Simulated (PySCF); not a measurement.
These are B3LYP-D3(BJ)/def2-TZVP // TPSS-D3(BJ)/def2-SVP run with PySCF values and carry that method's errors. Gas-phase values, no solvent. One relaxed conformer stands for a flexible species; it need not be the lowest. B3LYP has the VWN-RPA correlation part, as in Gaussian. 

Reference species: [Zn(N(CH3)2)2] (neutral, multiplicity 1).

| Property | Result |
|---|---|
| charge on the central atom (meta-Löwdin) | 1.12 e |
| HOMO | -5.53 eV |
| LUMO | -0.53 eV |

Changed species: [Zn(Cl)2] (0 of 2 Cl replaced by N(CH3)2; the reference has 2 of 2 Cl replaced by N(CH3)2).

Task: What does the change do to the charge on the central atom (meta-Löwdin), HOMO and LUMO?

Result: the charge on the central atom (meta-Löwdin) rises by 0.11 e, to 1.23 e; the HOMO falls by 3.33 eV, to -8.86 eV; the LUMO falls by 1.58 eV, to -2.11 eV.
